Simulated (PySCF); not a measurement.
A PySCF script (with the pyscf-properties extension) for the NMR shieldings of `C/C=C(/C)SCB(F)F`, C₅H₉BF₂S, on a GFN2-xTB geometry:

```python
import basis_set_exchange as bse
import numpy as np
from pyscf import gto, dft
from pyscf.prop import nmr

atoms = """
C    -2.251000   -1.642053    0.485749
C    -1.744404   -0.242908    0.553493
C    -0.680606    0.231829   -0.088371
C    -0.223358    1.651822    0.000130
S     0.228214   -0.830281   -1.189511
C     1.937971   -0.144912   -1.153720
B     2.492936    0.139351    0.292850
F     3.266512    1.178911    0.548878
F     2.267260   -0.629187    1.333698
H    -3.109521   -1.700615   -0.183931
H    -2.570717   -1.977751    1.470329
H    -1.481453   -2.310104    0.106317
H    -2.315930    0.439161    1.169965
H    -0.073992    2.072815   -0.993422
H    -0.964179    2.248825    0.526928
H     0.719617    1.725740    0.546024
H     1.980607    0.732286   -1.799665
H     2.513285   -0.936612   -1.637398
"""
names = dict.fromkeys(["C", "S", "B", "F", "H"], "pcSseg-1")
basis = {el: gto.basis.parse(bse.get_basis(n, elements=[el], fmt="nwchem")) for el, n in names.items()}
mol = gto.M(atom=atoms, basis=basis, charge=0, verbose=0)
mf = dft.RKS(mol, xc="PBE0")
mf.grids.level = 2
mf.grids.alignment = dft.numint.BLKSIZE   # the property module wants whole blocks of grid points
mf.conv_tol = 1e-9
mf.kernel()

calc = nmr.RKS(mf)   # GIAO
C = mf.mo_coeff
Co = C[:, mf.mo_occ > 0]
resp = mf.gen_response(singlet=True, hermi=2)
def vind(x):   # induced exchange potential for any number of trial vectors
    d = np.einsum("pi,xij,qj->xpq", C, 2 * x.reshape(-1, C.shape[1], Co.shape[1]), Co, optimize=True)
    return np.einsum("xpq,pi,qj->xij", resp(d - d.transpose(0, 2, 1)), C, Co, optimize=True).ravel()
mo1, _ = nmr.rhf.solve_mo1(calc, with_cphf=vind)
sigma = calc.kernel(mo1)
for i, s in enumerate(sigma):   # ppm
    w = np.linalg.eigvalsh((s + s.T) / 2)
    print("%2d %-2s iso %8.1f  s11 %8.1f  s22 %8.1f  s33 %8.1f" % (i, mol.atom_pure_symbol(i), w.mean(), *w))
```

Problem. What does it print?

Solution. 
```
 0 C  iso    168.8  s11    154.1  s22    166.9  s33    185.5
 1 C  iso     56.5  s11    -47.6  s22     71.7  s33    145.4
 2 C  iso     48.3  s11    -51.6  s22     65.1  s33    131.4
 3 C  iso    160.0  s11    146.1  s22    152.0  s33    182.0
 4 S  iso    466.4  s11    321.0  s22    450.5  s33    627.8
 5 C  iso    169.6  s11    159.4  s22    164.1  s33    185.2
 6 B  iso     73.3  s11     49.4  s22     82.3  s33     88.2
 7 F  iso    237.6  s11     68.4  s22    286.0  s33    358.5
 8 F  iso    240.6  s11     65.3  s22    277.3  s33    379.2
 9 H  iso     30.1  s11     25.8  s22     27.3  s33     37.1
10 H  iso     30.0  s11     25.7  s22     27.3  s33     36.9
11 H  iso     29.2  s11     24.1  s22     31.2  s33     32.4
12 H  iso     25.8  s11     22.9  s22     25.0  s33     29.6
13 H  iso     29.8  s11     25.7  s22     28.4  s33     35.2
14 H  iso     29.6  s11     25.2  s22     28.0  s33     35.5
15 H  iso     30.0  s11     24.7  s22     30.7  s33     34.6
16 H  iso     29.1  s11     24.2  s22     27.8  s33     35.5
17 H  iso     29.8  s11     24.8  s22     27.3  s33     37.3
```

These numbers come from an equivalent density-fitted implementation of the same equations, which agrees with the script to about 0.01 ppm for H and up to a few tenths of a ppm for heavy atoms, so last digits may differ.

Size and cost of the density-fitted run: 205 basis functions, 72 s wall time on 1 thread of an Arm Neoverse N1, shared host; peak memory 0.85 GiB.
